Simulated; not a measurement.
Values are calculated unless marked as measured or tabulated.
Question: Og, 118 electrons, occupied as [Rn] 5f14 6d10 7s2 7p6 (a chosen configuration; the ground configuration is not known). Code: a radial shooting solver on a logarithmic mesh with Libxc functionals. Model: Dirac Kohn-Sham, LDA (Slater exchange, Perdew-Wang correlation), spin-unpolarised, spherical densities, finite nucleus; Fermi nuclear charge, rms radius 6.14 fm (estimated from 0.836 A^(1/3) + 0.57 fm).

Spin-orbit splittings of the eigenvalues, e(l+1/2) - e(l-1/2), with zeta = 2 splitting/(2l+1) and mean radii in bohr:

| shell | occ. | splitting (eV) | zeta (eV) | <r> j=l-1/2 | <r> j=l+1/2 |
|---|---|---|---|---|---|
| 2p | 6 | 14760 | 9838 | 0.02739 | 0.04196 |
| 3p | 6 | ? | ? | 0.08870 | 0.1147 |
| 3d | 10 | 569.6 | 227.8 | 0.09741 | 0.1042 |
| 4p | 6 | 1045 | 696.6 | 0.2025 | 0.2493 |
| 4d | 10 | 157.7 | 63.09 | 0.2401 | 0.2520 |
| 4f | 14 | 47.22 | 13.49 | 0.2307 | 0.2362 |
| 5p | 6 | 312.4 | 208.2 | 0.4109 | 0.4999 |
| 5d | 10 | 42.23 | 16.89 | 0.5221 | 0.5470 |
| 5f | 14 | 9.812 | 2.803 | 0.6062 | 0.6204 |
| 6p | 6 | 74.72 | 49.82 | 0.8446 | 1.055 |
| 6d | 10 | 7.004 | 2.802 | 1.261 | 1.344 |
| 7p | 6 | 9.164 | 6.109 | 2.089 | 2.969 |

Estimate the 3p splitting.

Answer: 3602 eV (zeta = 2401 eV).

Cost: the calculation behind this needed 0.21 s of wall time on one thread (processor not recorded).
